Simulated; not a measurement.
Coupled-cluster diagnostics for TiIMe3 (C₃H₉ITi).

Geometry of the singlet (PBE-D4/def2-SVP):

Cartesian coordinates in Å:
```
Ti 0.172 -0.515 -0.101
I 0.981 -2.934 -0.575
C -1.610 -0.118 -1.041
H -1.509 -0.282 -2.135
H -1.881 0.943 -0.846
H -2.405 -0.784 -0.640
C 1.533 0.876 -0.755
H 2.506 0.730 -0.238
H 1.136 1.890 -0.523
H 1.679 0.777 -1.853
C -0.111 -0.195 1.906
H 0.852 -0.311 2.449
H -0.851 -0.919 2.309
H -0.492 0.842 2.043
```

In the def2 sets I takes a core potential; there is no spin–orbit coupling. Correlated methods freeze 12 core orbitals; core or outer-core shells of Ti, I are correlated, in sets that lack core-valence functions.

Estimate the CCSD(T) correlation energy, the shares of MP2 and (T), T1 and the reference's ⟨S²⟩ for: charge 0, singlet, own geometry in def2-SVP; charge 1, doublet, vertical in def2-SVP; and the rough time on 4 threads of Intel Xeon on a shared host.


```
                          state     basis  correlation (eV)  MP2 share (%)  (T) share (%)     T1  ⟨S²⟩ (pure)  wall time            remarks
charge 0, singlet, own geometry  def2-SVP           -26.400           90.3            4.2  0.016  0.00 (0.00)       67 s                  –
    charge 1, doublet, vertical  def2-SVP           -25.710           87.3            4.0  0.034  1.13 (0.75)    5.3 min  spin-contaminated
```
Customary marks for T1 are 0.02 (closed shells), 0.045 (open shells) and about 0.05 (3d metals). T1 exceeds 0.02 in 1 of 2 rows and 0.045 in 0; the higher it lies, the less the single-reference result can be trusted.
